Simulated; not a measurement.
Consider the redistribution: `C[SiH2]BBr` + `CO[SiH](O)O` → `C[SiH2][SiH](O)O` + `COBBr`.

Gas-phase electronic energies from the program, PBE0-D4/def2-TZVP geometries. CCSD(T)/CBS adds triple-zeta CCSD(T) − MP2 to the extrapolated MP2 energy (def2 sets, frozen cores). DFT in def2-TZVPP. B3LYP here is the variant with VWN-RPA as its local correlation; programs differ in this. For Br outer-core shells are correlated without core-valence functions, which leaves a few kJ/mol of doubt a bond. Scalar relativity is left out up to krypton. One conformer a species, not always the lowest.

`C[SiH2]BBr`:

Cartesian coordinates in Å:
```
C 0.942 -0.889 0.725
Si -0.647 0.051 0.423
B -0.663 1.100 -1.294
Br 0.847 1.091 -2.454
H 1.127 -1.603 -0.082
H 0.899 -1.441 1.666
H 1.793 -0.206 0.767
H -0.908 1.015 1.535
H -1.812 -0.882 0.385
H -1.579 1.764 -1.671
```

`CO[SiH](O)O`:

```xyz
11

C     0.245    0.350   -1.699
O    -0.156   -0.484   -0.635
Si   -0.327    0.029    0.909
O     1.064    0.500    1.618
O    -0.934   -1.247    1.730
H    -0.333    1.280   -1.723
H     1.307    0.603   -1.624
H     0.078   -0.185   -2.635
H    -1.189    1.227    0.941
H     1.672   -0.186    1.900
H    -1.427   -1.888    1.217
```

`C[SiH2][SiH](O)O`:

Z-matrix (Å, degrees):
```
C
Si 1 1.877
H 1 1.092 2 110.9
H 1 1.092 2 110.2 3 119.6
H 1 1.092 2 111.0 3 -120.3
Si 2 2.337 1 111.1 3 -61.2
H 2 1.490 1 110.4 3 178.0
H 2 1.492 1 110.4 3 59.2
O 6 1.650 2 108.7 1 -170.5
O 6 1.649 2 105.1 1 -49.2
H 6 1.498 2 114.7 1 69.8
H 9 0.958 6 117.8 2 -147.4
H 10 0.958 6 118.6 2 170.9
```

`COBBr`:

```xyz
8

C    -0.292   -0.977    0.524
O     0.642    0.040    0.202
B     0.318    1.070   -0.575
Br    1.666    2.387   -0.941
H    -0.413   -1.008    1.608
H    -1.260   -0.793    0.052
H     0.106   -1.934    0.183
H    -0.767    1.214   -1.053
```

| level | ΔE (kJ/mol) | difference from CCSD(T)/CBS |
| --- | --- | --- |
| PBE-D4 | -40.2 | -18.1 |
| r2SCAN-D4 | -28.0 | -5.9 |
| PBE0-D4 | -33.9 | -11.8 |
| B3LYP-D4 | -30.9 | -8.8 |
| ωB97X-V | -28.1 | -6.0 |
| ωB97M-V | -25.9 | -3.8 |
| B2PLYP | -28.1 | -6.0 |
| PBE | -41.1 | -19.0 |
| r2SCAN | -28.1 | -6.0 |
| PBE0 | -34.6 | -12.5 |
| B3LYP | -32.5 | -10.4 |
| HF/def2-TZVPP | -16.0 | 6.1 |
| MP2/def2-TZVPP | -23.3 | -1.2 |
| SCS-MP2/def2-TZVPP | -22.4 | -0.3 |
| CCSD/def2-TZVPP | -21.4 | 0.7 |
| CCSD(T)/def2-TZVPP | -23.3 | -1.2 |
| HF/def2-QZVPP | -15.4 | 6.7 |
| MP2/def2-QZVPP | -22.5 | -0.4 |
| SCS-MP2/def2-QZVPP | -21.7 | 0.4 |
| HF/CBS(def2) | -15.3 | 6.8 |
| MP2/CBS(def2) | -22.2 | -0.1 |
| CCSD/CBS(def2) | -20.2 | 1.9 |
| CCSD(T)/CBS | -22.1 | 0 |

Largest T1 diagnostic among the species: 0.012.

In def2-TZVPP, CCSD(T) changes the Hartree–Fock value by −7.3 kJ/mol (the triples alone add −1.9 kJ/mol) and MP2 changes it by −7.3 kJ/mol. From PBE to PBE0 (25 % exact exchange), in def2-TZVPP and without D4, ΔE moves by +6.6 kJ/mol.

CCSD(T)/CBS has its own doubt, a few kJ/mol and more with outer-core shells, so smaller differences from it don't rank the levels.

Wall times of runs on species here (8 to 13 atoms): PBE-D4/def2-TZVPP single point (4 runs), 1.1 to 2.8 s each on 2 to 4 threads, plus one NVIDIA H100 GPU for one of the runs; r2SCAN-D4/def2-TZVPP single point (4 runs), 1.7 to 4.5 s each on 2 to 4 threads, plus one NVIDIA H100 GPU for one of the runs; wB97X-V/def2-TZVPP single point (4 runs), 1.7 to 7 s each on 2 to 4 threads, plus one NVIDIA H100 GPU for one of the runs; wB97M-V/def2-TZVPP single point (4 runs), 2.2 to 15 s each on 2 to 4 threads, plus one NVIDIA H100 GPU for one of the runs; PBE0-D4/def2-TZVP relaxation (4 runs), 11 to 46 s each on 2 to 4 threads, plus one NVIDIA H100 GPU for one of the runs; PBE0-D4/def2-TZVP vibrational analysis (2 runs), 51 s to 2.6 min each on 2 to 4 threads. They ran on AMD EPYC 7R13 or Intel Xeon at 2.6 GHz (where recorded). Some hosts and some GPUs were shared, and the program was a development build.
